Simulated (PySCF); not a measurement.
Input for PySCF (CF2I⁺ with the bond between C and the first F stretched to 1.8 times its length, held as a singlet, which may not be the ground state):
```python
from pyscf import gto, scf, mcscf
import numpy

mol = gto.M(
    atom='''
F    -2.52100868   -1.81942402   -0.00569546
C    -1.22784676    0.04332652   -0.00785866
F    -1.87146948    1.12624988   -0.01777801
I     0.78729691   -0.02778102    0.00503898
''',
    basis='def2-svp',
    ecp={'I': 'def2-svp'},
    charge=1,
    verbose=4,
)

mf = scf.RHF(mol)
mf.kernel()
mc = mcscf.CASSCF(mf, 7, 6)
mc.fix_spin_(ss=0.0)
mc.kernel()
occ = numpy.linalg.eigvalsh(mc.fcisolver.make_rdm1(mc.ci, mc.ncas, mc.nelecas))[::-1]
ss = mc.fcisolver.spin_square(mc.ci, mc.ncas, mc.nelecas)[0]
print('natural occupations', occ.round(4), ' <S^2>', round(ss, 4))
```

**Question.** What is the computed SCF-reference HOMO energy (CASSCF(6,7)/def2-SVP in PySCF)?

**Answer.** -17.75 eV

**Question.** What is the computed number of basis functions (CASSCF(6,7)/def2-SVP)?

**Answer.** 68

**Question.** Predict the SCF-reference Mulliken (on the basis functions themselves) charges in atom order from CASSCF(6,7)/def2-SVP.

**Answer.** F1 -0.12, C2 0.48, F3 -0.02, I4 0.66

**Question.** What is the computed total energy (CASSCF(6,7)/def2-SVP)?

**Answer.** -532.7569 Eh

**Question.** Estimate the natural occupations of the active orbitals that CASSCF(6,7)/def2-SVP returns for this input.

**Answer.** 1.95, 1.93, 1.52, 0.48, 0.08, 0.04, 0.00
